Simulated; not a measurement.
Values are calculated unless marked as measured or tabulated.
All-electron atom: Dy IV in [Kr] 4d10 4f9 5p6 5d2 (not the ground configuration).

Level of theory: Dirac Kohn-Sham, PBE, spin-unpolarised, spherical densities, finite nucleus; open shells are shared between the two j in proportion to 2j + 1; Fermi nuclear charge, rms radius 5.2218 fm (a radial shooting solver on a logarithmic mesh with Libxc functionals).

Energy parts (hartree):
part                       energy
total                 -12161.5242
kinetic                13337.1729
electron-nucleus      -29895.1404
Hartree                 4659.4165
exchange-correlation    -262.9732

Orbitals (lengths in bohr, moments of r in powers of bohr):
orbital,occ.,eigenvalue (hartree),<r^4>,<1/r>
1s1/2,2,-1970.951,9.919e-07,74.55
2s1/2,2,-329.2964,0.0001553,17.86
2p1/2,2,-313.2804,0.00009556,17.84
2p3/2,4,-283.8725,0.0001279,15.62
3s1/2,2,-74.47302,0.005959,6.525
3p1/2,2,-67.47996,0.005381,6.441
3p3/2,4,-61.37299,0.006689,5.876
3d3/2,4,-49.34409,0.004770,5.758
3d5/2,6,-48.01064,0.005101,5.618
4s1/2,2,-15.93680,0.1458,2.729
4p1/2,2,-13.17568,0.1646,2.622
4p3/2,4,-11.80809,0.2044,2.429
4d3/2,4,-7.25577,0.2854,2.211
4d5/2,6,-7.00708,0.3059,2.164
4f5/2,3.85714,-1.56942,1.441,1.658
4f7/2,5.14286,-1.53363,1.525,1.638
5p1/2,2,-2.30169,7.022,0.9543
5p3/2,4,-2.09874,8.865,0.8900
5d3/2,0.8,-1.04641,32.44,0.6499
5d5/2,1.2,-1.02515,34.75,0.6373

The highest occupied level is 5d5/2 at -27.896 eV. The density falls to 0.001 e/bohr^3 at r = 3.57 bohr. Summed over all electrons, <r^2> = 38.36 bohr^2, which gives a Langevin (diamagnetic) susceptibility term of -30.4 x 10^-6 cm^3/mol.

Time and hardware: the calculation behind this took 0.2 s on one thread (processor not recorded).
